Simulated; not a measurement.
Reactions of `[CH3][Zn][Te]C`.

Calculated with an electronic-structure code (gas phase, PBE0-D4/def2-TZVP geometries, no zero-point term in ΔE). CCSD(T)/CBS is the MP2 limit (def2-TZVPP, def2-QZVPP) plus CCSD(T) − MP2 in def2-TZVPP, frozen cores. This one scheme is used for every species, atoms too. For atomizations the MP2-based limit and the directly extrapolated one differ by several kJ/mol either way, and by 10 to 25 for some Ge, Se and Sn compounds, so smaller differences from it don't rank the levels. Functionals use def2-TZVPP. Open shells (•) are unrestricted, without spin–orbit coupling. Spin–orbit coupling would lower the free atoms: a little for C; strongly for Te. def2 core potentials past Kr. For Ge, Te outer-core shells are correlated without core-valence functions, so the limit isn't a true one: a few kJ/mol of doubt a bond, and 10 to 20 or more in all where bonds break to atoms. Scalar relativity is left out up to krypton. One conformer a species, not always the lowest. Close contacts that the SMILES don't draw, and that count in the energies: O···B 1.66 Å in `BC(O)O`; O···B 1.65 Å in `BC(O)OC`.

```tsv
reaction	PBE0-D4 (kJ/mol)	MP2/CBS(def2) (kJ/mol)	ωB97X-V (kJ/mol)	B2PLYP (kJ/mol)
`[CH3][Zn][Te]C` + `BNC=C` → `C=C[NH][Zn][CH3]` + `B[Te]C`	156	152	153	155
`[CH3][Zn][Te]C` + `CC=N` → `C[Te]C(C)=N` + `[CH3][ZnH]`	131	133	131	133
`[CH3][Zn][Te]C` + H₂ → `[CH3][Zn][TeH]` + CH₄	-77	-64	-79	-79
`[CH3][Zn][Te]C` + `N[SiH2]F` → `C[Te][SiH](N)F` + `[CH3][ZnH]`	59	70	61	69
`[CH3][Zn][Te]C` → 2 C• + 6 H• + Te• + Zn (atom)	3194	3233	3193	3140
`[CH3][Zn][Te]C` + `OCS[SiH3]` → `COCS[SiH3]` + `[CH3][Zn][TeH]`	24	37	18	25
`[CH3][Zn][Te]C` + `BC(O)O` → `BC(O)OC` + `[CH3][Zn][TeH]`	30	44	25	30
`[CH3][Zn][Te]C` + `CN(C)BF` → `C[Te]BF` + `[CH3][Zn][N](C)C`	201	198	198	198
`[CH3][Zn][Te]C` + `[F][GeH3]` → `[CH3][Zn][Te][GeH2][F]` + CH₄	-148	-148	-144	-141
`[CH3][Zn][Te]C` + silanol → `C[Te][SiH2]O` + `[CH3][ZnH]`	52	63	54	61
```

Task: Give the CCSD(T)/CBS values in the same order. (Best estimate.)

Result: the program gave: 152, 134, -71, 69, 3198, 30, 36, 200, -144, 62 kJ/mol.

Largest T1 diagnostic: 0.017, for Zn (atom).

Wall-clock times of runs on species here (2 to 14 atoms): PBE0-D4/def2-TZVPP single point (23 runs), 0.05 to 19 s each on 2 to 4 threads, plus one NVIDIA H100 GPU for one of the runs; PBE0-D4/def2-TZVP vibrational analysis (19 runs), 0.15 s to 3 min each on 2 to 4 threads, plus one NVIDIA H100 GPU for 2 of the runs. They ran on various AMD EPYC, Arm Neoverse and Intel Xeon processors (where recorded). Some hosts and some GPUs were shared, and the program was a development build.
